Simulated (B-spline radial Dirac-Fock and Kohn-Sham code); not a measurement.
At⁶⁹⁺: scattering cross sections and density moments

System: astatine as At⁶⁹⁺, [Ne] 3s2 3p4.

Method: relativistic Hartree-Fock (Dirac-Fock) wave functions, averaged over the configuration. Computed with a radial atomic solver.

* Sum of ⟨r⟩: 1.424 bohr
* Sum of ⟨r²⟩: 0.1987 bohr²
* Sum of ⟨1/r⟩: 465.13 per bohr
* Langevin diamagnetic susceptibility: -0.157 × 10⁻⁶ cm³/mol
* Lamb shielding (α²/3)Σ⟨1/r⟩: 8256 ppm

Coherent scattering is the Thomson cross section weighted by f₀², without anomalous dispersion; incoherent scattering is Klein-Nishina weighted by S. The Lamb formula is the non-relativistic shielding expression. Electron correlation is left out. A dash stands where the photon energy is too low for the impulse approximation behind that column.

| hν (keV) | coherent (b) | incoherent (b) | incoherent per electron (b) |
| --- | --- | --- | --- |
| 1 | 170.2 | – | – |
| 2 | 169.9 | – | – |
| 8.0478 | 164.0 | – | – |
| 10 | 160.7 | – | – |
| 17.4793 | 144.0 | – | – |
| 50 | 71.79 | 3.155 | 0.197 |
| 500 | 2.335 | 4.192 | 0.262 |
| 1000 | 0.6364 | 3.242 | 0.203 |

Incoherent scattering overtakes coherent scattering between 50 and 500 keV.
